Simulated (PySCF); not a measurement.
# What settings do to a single point of Ce(NC)4

The sound run of Ce(NC)4 (singlet) uses PySCF 2.14.0, RKS r2SCAN, Ce lcecp-2-SVP with ECP46, N def2-SVP, C def2-SVP; non-relativistic Hamiltonian with scalar-relativistic core potentials where named; density fitting; no spin-orbit coupling, grid (50, 194), threshold 1e-8 Eh and 55 cycles, at the relaxed geometry:

```xyz
9

Ce    0.0000    0.0000    0.0000
N     1.2764    1.2764    1.2764
C     1.9670    1.9670    1.9670
N    -1.2764   -1.2764    1.2764
C    -1.9670   -1.9670    1.9670
N     1.2764   -1.2764   -1.2764
C     1.9670   -1.9670   -1.9670
N    -1.2764    1.2764   -1.2764
C    -1.9670    1.9670   -1.9670
```

There Ce1 has a Mulliken charge of 1.74 e and the dipole about the centre of mass is 0.00 D. Each run below changes one thing and starts from free metal ions and neutral atoms unless it says otherwise; with 55 cycles, smearing, a level shift and second-order steps follow where DIIS fails, and their cycles count. Energy shifts count from the sound run. On f atoms grids over 110 angular points are at least (60, 302).

```tsv
change	outcome	cycles	energy shift (eV)	largest force component (eV/Å)	charge on Ce1 (e)	dipole about the centre of mass (D)
start from a density of up to 30 smeared cycles (not counted)	converged	7	0.0000	0.00	1.74	0.00
all coordinates × 1.05	converged	9	1.06	2.90	1.79	0.00
cycle limit 5	not converged	5	–	–	–	–
```

Problem. One further run converged with energy shift (eV) -0.0518, largest force component (eV/Å) 0.06, charge on Ce1 (e) 1.75, dipole about the centre of mass (D) 0.00. Which change was it?
A. grid (40, 110)
B. spin (2S) set to 8, limit 87 cycles
C. threshold 0.001

Solution. A.

Problem. And the other changes listed?

Solution. 
| change | outcome | cycles | energy shift (eV) | largest force component (eV/Å) | charge on Ce1 (e) | dipole about the centre of mass (D) |
| --- | --- | --- | --- | --- | --- | --- |
| threshold 0.001 | converged | 6 | 0.0001 | 0.01 | 1.74 | 0.00 |
| spin (2S) set to 8, limit 87 cycles | not converged | 41 | – | – | – | – |

Forces carry noise of the integration grid, about 0.01 to 0.03 eV/Å.

No frequency check is given that shows the relaxed geometry to be a minimum.

Timing: 8 timed runs behind this (inputs of 9 atoms; 2 unconverged or failed) lasted 2.6 to 37 s of wall time each (median 6.8 s), on 4 threads of Arm Neoverse V1. The hosts were shared, so the times are rough.
